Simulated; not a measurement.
System: C₅H₁₁O, charge 0, multiplicity 2. It need not be the lowest isomer of its formula. SMILES: C[C](C)CCO
Coordinates optimised at B3LYP-D3(BJ)/def2-TZVP:
```
C
C 1 1.4902
H 2 1.0921 1 111.77
H 2 1.0941 3 108.29 1 -123.25
H 2 1.1024 3 106.81 4 -113.77
C 1 1.4902 2 118.43 3 -166.80
H 6 1.0921 1 111.77 2 166.80
H 6 1.0941 7 108.29 1 123.25
H 6 1.1024 7 106.81 8 113.77
C 1 1.4935 2 119.60 3 30.69
H 10 1.0941 1 110.62 2 -158.22
H 10 1.0941 11 107.30 1 -120.75
C 10 1.5303 11 107.48 12 -115.34
H 13 1.0969 10 109.68 11 -63.18
H 13 1.0969 14 107.97 10 119.48
O 13 1.4256 14 110.74 15 121.39
H 16 0.9625 13 108.89 14 -59.87
```
Charge 0, spin multiplicity 2.

Wanted: atomisation energy (electronic, to ground-state atoms), in kcal/mol. Correlated levels leave the core frozen unless marked. UHF or UKS for open shells. Spin-orbit coupling is left out. Non-relativistic. The coupled-cluster limit lacks core correlation, which all-electron functionals hold. CBS marks a two-point X^-3 extrapolation of the correlation energy; Hartree-Fock from the larger set. The bracket is a focal-point correction in the basis named.

```json
[
 {"level": "PBE0-D3(BJ)/def2-TZVPD", "program": "unnamed code + dftd3", "atomisation energy (kcal/mol)": "1602.1"},
 {"level": "HSE06-D3(BJ)/def2-TZVPD", "program": "unnamed code + dftd3", "atomisation energy (kcal/mol)": "1601.9"},
 {"level": "LC-wPBE-D4/def2-TZVPD", "program": "unnamed code + dftd4", "atomisation energy (kcal/mol)": "1598.7"},
 {"level": "MP2/6-31G*", "program": "unnamed code", "atomisation energy (kcal/mol)": "1466.9"},
 {"level": "SCS-MP2/cc-pVDZ", "program": "unnamed code", "atomisation energy (kcal/mol)": "1483.3"}
]
```

Estimate the value at RI-MP2/CBS(cc-pVTZ,cc-pVQZ)+[CCSD(T)-MP2]/cc-pVTZ as computed with an electronic-structure code.

1589.9 kcal/mol, so SCS-MP2/cc-pVDZ differs from it by -106.6 kcal/mol.
